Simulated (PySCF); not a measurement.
Isomers of C3H10OSSi2.

All values: PBE0/pcSseg-1 (PySCF) at GFN2-xTB geometries, gas phase, one conformer each.

(1) Rank by the highest IAO charge on any atom, lowest value first.
A. `[SH:1][SiH2:2][O:3][SiH2:4][CH:5]1[CH2:6][CH2:7]1` with H–S1–Si2–O3 180°, S1–Si2–O3–Si4 32°, Si2–O3–Si4–C5 54°, O3–Si4–C5–C6 96°
B. `[SiH3:1][CH2:2][Si@H:3]1[CH2:4][O:5][CH2:6][S:7]1` with Si1–C2–Si3–C4 -51°, C2–Si3–C4–O5 141°, Si3–C4–O5–C6 -50°, C4–O5–C6–S7 56°, O5–C6–S7–Si3 -31°
C. `[O:1]=[C:2]([SiH3:3])[CH2:4][S:5][CH2:6][SiH3:7]` with O1–C2–C4–S5 128°, C2–C4–S5–C6 -68°, C4–S5–C6–Si7 171°
D. `[CH3:1][C:2](=[S:3])[O:4][SiH2:5][CH2:6][SiH3:7]` with C1–C2–O4–Si5 177°, C2–O4–Si5–C6 179°, O4–Si5–C6–Si7 37°
E. `[CH2:1]=[CH:2][CH2:3][Si@@H:4]([OH:5])[SiH2:6][SH:7]` with C1–C2–C3–Si4 -96°, C2–C3–Si4–O5 60°, C3–Si4–O5–H -47°, C3–Si4–Si6–S7 59°, Si4–Si6–S7–H 176°

(2) Rank by HOMO–LUMO gap, highest first.
A. `[SH:1][SiH2:2][O:3][SiH2:4][CH:5]1[CH2:6][CH2:7]1` with H–S1–Si2–O3 180°, S1–Si2–O3–Si4 32°, Si2–O3–Si4–C5 54°, O3–Si4–C5–C6 96°
B. `[CH3:1][C:2](=[S:3])[O:4][SiH2:5][CH2:6][SiH3:7]` with C1–C2–O4–Si5 177°, C2–O4–Si5–C6 179°, O4–Si5–C6–Si7 37°
C. `[CH2:1]=[CH:2][CH2:3][Si@@H:4]([OH:5])[SiH2:6][SH:7]` with C1–C2–C3–Si4 -96°, C2–C3–Si4–O5 60°, C3–Si4–O5–H -47°, C3–Si4–Si6–S7 59°, Si4–Si6–S7–H 176°
D. `[SiH3:1][CH2:2][Si@H:3]1[CH2:4][O:5][CH2:6][S:7]1` with Si1–C2–Si3–C4 -51°, C2–Si3–C4–O5 141°, Si3–C4–O5–C6 -50°, C4–O5–C6–S7 56°, O5–C6–S7–Si3 -31°
E. `[O:1]=[C:2]([SiH3:3])[CH2:4][S:5][CH2:6][SiH3:7]` with O1–C2–C4–S5 128°, C2–C4–S5–C6 -68°, C4–S5–C6–Si7 171°

(3) Rank by the lowest Hirshfeld charge on any atom, lowest value first.
A. `[O:1]=[C:2]([SiH3:3])[CH2:4][S:5][CH2:6][SiH3:7]` with O1–C2–C4–S5 128°, C2–C4–S5–C6 -68°, C4–S5–C6–Si7 171°
B. `[SH:1][SiH2:2][O:3][SiH2:4][CH:5]1[CH2:6][CH2:7]1` with H–S1–Si2–O3 180°, S1–Si2–O3–Si4 32°, Si2–O3–Si4–C5 54°, O3–Si4–C5–C6 96°
C. `[CH3:1][C:2](=[S:3])[O:4][SiH2:5][CH2:6][SiH3:7]` with C1–C2–O4–Si5 177°, C2–O4–Si5–C6 179°, O4–Si5–C6–Si7 37°

## Answers

(1) C (+0.617 e), B (+0.806 e), E (+0.900 e), D (+0.974 e), A (+1.021 e).

(2) A (7.43 eV), D (6.95 eV), C (6.46 eV), E (5.52 eV), B (5.22 eV).

(3) B (-0.300 e), C (-0.251 e), A (-0.220 e).

All values together:

| SMILES | μ (D) | HOMO (eV) | LUMO (eV) | lowest IAO charge (e) | highest IAO charge (e) | lowest Hirshfeld charge (e) | highest Hirshfeld charge (e) |
| --- | --- | --- | --- | --- | --- | --- | --- |
| CC(=S)O[SiH2]C[SiH3] | 2.22 | -6.64 | -1.43 | -0.846 (C) | +0.974 (Si) | -0.251 (C) | +0.387 (Si) |
| C=CC[Si@@H](O)[SiH2]S | 1.78 | -7.15 | -0.69 | -0.796 (O) | +0.900 (Si) | -0.309 (O) | +0.345 (Si) |
| [SiH3]C[Si@H]1COCS1 | 2.28 | -6.80 | 0.15 | -0.833 (C) | +0.806 (Si) | -0.247 (C) | +0.334 (Si) |
| S[SiH2]O[SiH2]C1CC1 | 1.46 | -7.31 | 0.12 | -0.880 (O) | +1.021 (Si) | -0.300 (O) | +0.411 (Si) |
| O=C([SiH3])CSC[SiH3] | 1.50 | -6.85 | -1.33 | -0.626 (C) | +0.617 (Si) | -0.220 (O) | +0.320 (Si) |

Conformers: `[CH3:1][C:2](=[S:3])[O:4][SiH2:5][CH2:6][SiH3:7]` with C1–C2–O4–Si5 177°, C2–O4–Si5–C6 179°, O4–Si5–C6–Si7 37°; `[CH2:1]=[CH:2][CH2:3][Si@@H:4]([OH:5])[SiH2:6][SH:7]` with C1–C2–C3–Si4 -96°, C2–C3–Si4–O5 60°, C3–Si4–O5–H -47°, C3–Si4–Si6–S7 59°, Si4–Si6–S7–H 176°; `[SiH3:1][CH2:2][Si@H:3]1[CH2:4][O:5][CH2:6][S:7]1` with Si1–C2–Si3–C4 -51°, C2–Si3–C4–O5 141°, Si3–C4–O5–C6 -50°, C4–O5–C6–S7 56°, O5–C6–S7–Si3 -31°; `[SH:1][SiH2:2][O:3][SiH2:4][CH:5]1[CH2:6][CH2:7]1` with H–S1–Si2–O3 180°, S1–Si2–O3–Si4 32°, Si2–O3–Si4–C5 54°, O3–Si4–C5–C6 96°; `[O:1]=[C:2]([SiH3:3])[CH2:4][S:5][CH2:6][SiH3:7]` with O1–C2–C4–S5 128°, C2–C4–S5–C6 -68°, C4–S5–C6–Si7 171°.

Run times: 5 timed runs behind this (PBE0/pcSseg-1 NMR shielding; inputs of 17 atoms) took 34 to 59 s of wall time each (median 50 s), on one thread of Arm Neoverse N1 or Arm Neoverse V1 (where recorded). Some hosts were shared with other jobs, which can slow a run.
